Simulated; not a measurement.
Ga(F)(OH)2(OH2) (FGaH4O3), SMILES O.[OH][Ga]([OH])[F] (of its parts, which are bonded in the computed structure), neutral, multiplicity 1.

The structure is a stationary point at ωB97X-D3(BJ)/def2-SVP. The structure was generated by enumeration; whether it is a known compound was not checked. One conformer was computed; it need not be the lowest.

Two levels are set side by side: PBE/def2-SVPD and PBE0/def2-SVPD. Energy differences of separate SCF runs at the same geometry; the states with an electron removed or added have multiplicity 2 and 2. Differences are taken from unrounded values.

| quantity | PBE |
|---|---|
| vertical ionisation energy (eV) | 10.58 |
| vertical singlet–triplet gap (eV) | 5.64 |

Problem. These are the PBE values. What does PBE0 give? (Estimate from the structure and the level; the computed values follow.)

Solution. 
| quantity | PBE0 | PBE minus PBE0 |
|---|---|---|
| vertical ionisation energy (eV) | 11.15 | -0.57 |
| vertical singlet–triplet gap (eV) | 6.38 | -0.75 |
